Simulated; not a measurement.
Results of a calculation; reference values are marked as such.
The lawrencium ion Lr92+, configuration [Ne] 3s1. Level of theory: non-relativistic Kohn-Sham, TPSS, spin-polarised, spherical densities, point nucleus; open shells are filled with parallel spins first (spin-orbit coupling, left out, can overturn this in heavy ions); meta-GGA in the generalised Kohn-Sham scheme; relativity is left out, which matters for an element this heavy (a radial shooting solver on a logarithmic mesh with Libxc functionals).

Normalised radial functions P(r) = r R(r), r in bohr:

r	1s up	1s down	2s up
0.001298	2.3623	2.3622	0.8053
0.001787	3.0933	3.0932	1.0522
0.002481	3.9981	3.9979	1.3542
0.003417	5.0004	5.0002	1.6795
0.004743	6.0562	6.0560	1.9985
0.006531	6.9391	6.9389	2.2074
0.009067	7.4240	7.4238	2.1679
0.01249	7.1982	7.1981	1.6929
0.01733	6.0808	6.0809	0.5880
0.02387	4.2909	4.2911	-1.0782
0.03314	2.3139	2.3140	-2.9793
0.04563	0.8934	0.8934	-4.2139
0.06335	0.2056	0.2056	-4.0650
0.08724	0.0252	0.0252	-2.6531
0.1211	0.0011	0.0011	-1.0457
0.1668	0.0000	0.0000	-0.2240
0.2315	0.0000	0.0000	-0.0191
0.3188	0.0000	0.0000	-0.0005
0.4426	0.0000	0.0000	0.0000

1s up: eigenvalue -136773 eV, 0 radial nodes, <r> = 0.0147 bohr, 90 % of the charge inside 0.0260 bohr. 1s down: eigenvalue -136768 eV, 0 radial nodes, <r> = 0.0147 bohr, 90 % of the charge inside 0.0260 bohr. 2s up: eigenvalue -31692 eV, 1 radial node at r = 0.0196 bohr, <r> = 0.0603 bohr, 90 % of the charge inside 0.0919 bohr.

The run behind this needed 0.06 s of wall time on one thread (processor not recorded).
